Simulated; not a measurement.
Consider the formal exchange of groups at the Si–N bond: `C=N[SiH2]N` + `N[SiH](Cl)Cl` → `N[SiH2][Si](N)(Cl)Cl` + `C=N`.

Isolated molecules relaxed with PBE0-D4/def2-TZVP; ΔE leaves out vibrations. CBS: MP2 limit from def2 TZ/QZ plus the TZ coupled-cluster correction, frozen cores. This one scheme is used for every species. DFT in def2-TZVPP. B3LYP here is the variant with VWN-RPA as its local correlation; programs differ in this. One conformer a species, not always the lowest.

```csv
level,ΔE (kJ/mol),difference from CCSD(T)/CBS
PBE-D4,32.6,-18.5
r2SCAN-D4,48.6,-2.5
PBE0-D4,38.4,-12.7
B3LYP-D4,46.8,-4.3
ωB97X-V,48.9,-2.2
ωB97M-V,54.8,3.7
B2PLYP,58.1,7.0
PBE,38.5,-12.6
r2SCAN,50.5,-0.6
PBE0,44.1,-7.0
B3LYP,56.3,5.2
HF/def2-TZVPP,72.5,21.4
MP2/def2-TZVPP,59.2,8.1
SCS-MP2/def2-TZVPP,60.6,9.5
CCSD/def2-TZVPP,54.1,3.0
CCSD(T)/def2-TZVPP,51.5,0.4
HF/def2-QZVPP,74.3,23.2
MP2/def2-QZVPP,59.6,8.5
SCS-MP2/def2-QZVPP,61.1,10.0
HF/CBS(def2),74.6,23.5
MP2/CBS(def2),58.8,7.7
CCSD/CBS(def2),53.7,2.6
CCSD(T)/CBS,51.1,0
```

Largest T1 diagnostic among the species: 0.012.

From PBE to PBE0 (25 % exact exchange), in def2-TZVPP and without D4, ΔE moves by +5.6 kJ/mol. In def2-TZVPP, CCSD(T) changes the Hartree–Fock value by −20.9 kJ/mol (the triples alone add −2.6 kJ/mol) and MP2 changes it by −13.3 kJ/mol.

CCSD(T)/CBS has its own doubt, a few kJ/mol and more with outer-core shells, so smaller differences from it don't rank the levels.

Wall-clock times of runs on species here (5 to 12 atoms): PBE0-D4/def2-TZVPP single point (4 runs), 0.8 to 6.5 s each on 2 threads, plus one NVIDIA H100 GPU for one of the runs; PBE0-D4/def2-TZVP vibrational analysis (3 runs), 11 s to 2.3 min each on 2 threads. They ran on AMD EPYC 7R13 or Intel Xeon Platinum 8488C (where recorded). Some hosts and some GPUs were shared, so the times are rough. The program was a development build.
